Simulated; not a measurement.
`N#C[CH2][AlH2]` → `N#[C][AlH2]` + `[CH2]` (triplet) at 298.15 K and 1 bar (formal loss of a carbene).

Calculated with an electronic-structure code (gas phase, PBE0-D4/def2-TZVP geometries, no zero-point term in ΔE). CBS: MP2 limit from def2 TZ/QZ plus the TZ coupled-cluster correction, frozen cores. This one scheme is used for every species. Triplets are unrestricted, without spin–orbit coupling.

| species | CCSD(T)/CBS energy (Eh) | H − E (kJ/mol) | S (J/(mol·K)) |
| --- | --- | --- | --- |
| `N#C[CH2][AlH2]` | -375.19563 | 144.8 | 316.8 |
| `N#[C][AlH2]` | -335.94780 | 69.3 | 270.3 |
| `[CH2]` (triplet) | -39.09499 | 55.4 | 195.3 |

H − E and S are ideal-gas, rigid-rotor, harmonic terms from PBE0-D4/def2-TZVP, with the whole ground term of open shells counted as degenerate. 1 Eh = 2625.50 kJ/mol, R = 8.31446 J/(mol·K).

**Question.** By hand: ΔE, ΔH, ΔS and ΔG.

**Answer.** ΔE = (-335.94780) + (-39.09499) − (-375.19563) = 0.15284 Eh = 401.3 kJ/mol. Δ(H − E) = 69.3 + 55.4 − 144.8 = -20.1, so ΔH = 381.2 kJ/mol. ΔS = 270.3 + 195.3 − 316.8 = 148.8 J/(mol·K). ΔG = 381.2 − 298.15 × (148.8)/1000 = 336.8 kJ/mol.

**Question.** By hand: the equilibrium constant, and the temperature at which ΔG would vanish if ΔH and ΔS stayed fixed.

**Answer.** log₁₀ K = −ΔG/(RT ln 10) = -59.0. ΔG = 0 at ΔH/ΔS = 2562 K, far beyond where these terms or the molecules hold.

The number of gas molecules changes by +1, which sets the sign of ΔS. A doubt of 5 kJ/mol in ΔE shifts log₁₀ K by 0.9 here. Modes under 60 cm⁻¹, often nearly free rotors, make the harmonic entropy too high. A triplet takes part, so the spin changes. These are equilibria of isolated gas molecules and say nothing of rates. Largest T1 diagnostic: 0.013 (customary marks: 0.02 for closed shells, 0.045 for open ones).

Wall times of runs on species here (3 to 8 atoms): PBE0-D4/def2-TZVP relaxation (3 runs), 2.4 to 63 s each; PBE0-D4/def2-TZVP vibrational analysis (3 runs), 1.9 to 80 s each. They ran on 2 threads of AMD EPYC 7R13 or Arm Neoverse V2 (where recorded). Some hosts were shared, so the times are rough. The program was a development build.
